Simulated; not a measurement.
Two structures of CH6GeO2, singlet, reached by relaxing down either side of one saddle point (PBE0-D4/def2-TZVP). Energies are electronic, without zero-point energy. Program: an electronic-structure code. Basis: def2-TZVPP and def2-QZVPP. Cores are frozen in the correlated methods. Filled d shells of the heavier atoms are correlated. The def2 sets are not built for correlating such inner shells, so the correlated values are less sure here. Extrapolation: Hartree–Fock as exp(−7.88 √X), correlation as X^−2.97. First:

```tsv
atom	x (Å)	y (Å)	z (Å)
Ge1	-0.3615	-0.2829	1.1456
O2	0.6756	1.0846	1.6014
O3	-0.8328	-0.1401	-0.5563
C4	0.1692	-0.1920	-1.5467
H5	0.8751	0.6419	-1.4597
H6	0.5341	-1.5101	1.3587
H7	-1.6928	-0.2648	1.9057
H8	0.2124	1.9252	1.5807
H9	0.7386	-1.1300	-1.5068
H10	-0.3178	-0.1316	-2.5225
```

Second:

```
10
angstrom
Ge -0.4131 -0.6231 0.4183
O 0.9161 1.5749 1.3886
O -1.0930 -1.8095 -0.8226
C -0.3942 -0.7520 -1.4729
H 1.8335 1.5745 1.1026
H 0.6591 -1.3035 1.2606
H -1.5508 0.0850 1.1437
H 0.5386 2.3865 1.0389
H 0.5212 -1.0497 -1.9880
H -1.0176 -0.0829 -2.0692
```

Q: Which bonds change from the first to the second?

A: CH₆GeO₂ ([CH3][O][GeH2][OH]) → CH₄GeO ([CH2]1[O][GeH2]1) + H₂O; bonds formed: Ge1–C4, O2–H5; bonds broken: Ge1–O2, C4–H5.

Q: Give the saddle point's structure and its height above each. (To be estimated.)

A: By the calculation: 319.9 kJ/mol above the first and 116.3 kJ/mol above the second (CCSD(T) at an estimated basis limit (MP2 extrapolated from triple and quadruple zeta, plus CCSD(T) − MP2 in triple zeta)).
```
10
angstrom
Ge -0.3956 -0.5421 0.7946
O 0.8452 1.1191 0.8829
O -0.9700 -1.2422 -0.7366
C 0.0372 -0.2812 -1.2330
H 0.6667 0.7411 -0.1994
H 0.5415 -1.4868 1.5401
H -1.5627 0.1087 1.5471
H 0.4097 1.9630 1.0553
H 0.8582 -0.8051 -1.7273
H -0.4302 0.4256 -1.9235
```

The T1 diagnostic stays at or below 0.014.

Labels in which every atom is bracketed show which atoms are joined, not bond orders.

For scale, one of the runs: CCSD(T)/def2-TZVPP, 225 basis functions, launched by `dft run in.yaml --threads 4 --pin off --events-out ev --progress --plain --max-ram 9574MiB`. Time: 2.7 min of wall clock on 4 CPU threads of an Arm Neoverse V1; the host was shared. Peak host memory: 3.9 GiB.
